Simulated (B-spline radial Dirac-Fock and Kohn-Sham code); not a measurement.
## Radiative decay of the M5 hole in Ra

System: atomic radium in the configuration [Rn] 7s2.

Input of the calculation (task.json; shells as n, l, electrons):

```json
{"items": [{
  "Z": 88,
  "q": 0,
  "cfg": [[1, 0, 2], [2, 0, 2], [2, 1, 6], [3, 0, 2], [3, 1, 6], [3, 2, 10], [4, 0, 2], [4, 1, 6], [4, 2, 10], [4, 3, 14], [5, 0, 2], [5, 1, 6], [5, 2, 10], [6, 0, 2], [6, 1, 6], [7, 0, 2]],
  "A": 226,
  "rrms": 5.7211,
  "do": ["binding", "quiet", "decay"],
  "holes": ["K", "L1", "L2", "L3", "M1", "M2", "M3", "M4", "M5", "N1", "N2", "N3", "N4", "N5", "N6", "N7"]
}]}
```

Command: `python xray_run.py task.json out`

Calculated with a radial finite-basis atomic code, using one-electron (LDA, Dirac) transition rates at Dirac-Fock energies.

| line | multipole | energy (eV) | width (meV) | share (%) |
| --- | --- | --- | --- | --- |
| Mζ1 (M5-N3) | E1 | 2222.7 | 3.53 | 2.86 |
| Mα2 (M5-N6) | E1 | 2820.7 | 5.78 | 4.68 |
| Mα1 (M5-N7) | E1 | 2828.6 | 113 | 91.7 |
| M5-O3 | E1 | 2947.6 | 0.767 | 0.622 |
| M5-P3 | E1 | 3096.7 | 0.120 | 0.0969 |

The listed lines hold 100.0 % of the radiative rate. The radiative width is 0.123 eV in the length form and 0.124 eV in the velocity form; the two differ because the transition energies are not eigenvalue differences of the potential that gave the orbitals.
